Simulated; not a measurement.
A made-up structure of CH₃NSSi, closed shell:

N1  (-0.633, -2.256, 1.162)
C2  (-0.218, -1.244, 0.801)
Si3  (0.447, 0.370, 0.187)
S4  (-1.002, 1.389, -0.976)
H5  (1.673, 0.042, -0.570)
H6  (0.724, 1.217, 1.364)
H7  (0.162, -0.337, 1.197)
(Å)

It is relaxed with PBE-D4/def2-SVP and then PBE0-D4/def2-TZVP. Atoms count as bonded within 1.22 times the sum of their covalent radii (H–H: 0.88 Å). The end point is not checked to be a true minimum.

Problem. Does its bonding change? (A judgement: the text doesn't fix the answer.)

Solution. Computed: Yes. Formed: N1–Si3; broken: C2–Si3, Si3–H7.

Where it ends: The first stage lowers the energy by 4.97 eV in 27 steps. It ends as CH₃NSSi ([CH][N][SiH2][S]):
```
atom    x (Å)    y (Å)    z (Å)
  N1   0.1368  -0.6626   1.0111
  C2  -0.3643  -1.3851   1.7363
 Si3   0.5532   0.6968  -0.3703
  S4  -1.1806   1.3200  -1.0634
  H5   1.4606  -0.2219  -1.1127
  H6   1.4087   1.4897   0.5560
  H7  -0.8618  -2.0546   2.4074
```

Labels in which every atom is bracketed show which atoms are joined, not bond orders.

For scale, one of the runs: PBE0-D4/def2-TZVP relaxation, 154 basis functions, launched by `dft run in.yaml --threads 2 --pin off --events-out ev --progress --plain --max-ram 4352MiB`. Hardware: 2 CPU threads of an Intel Xeon Platinum 8488C, shared host. Wall time about 22 s.
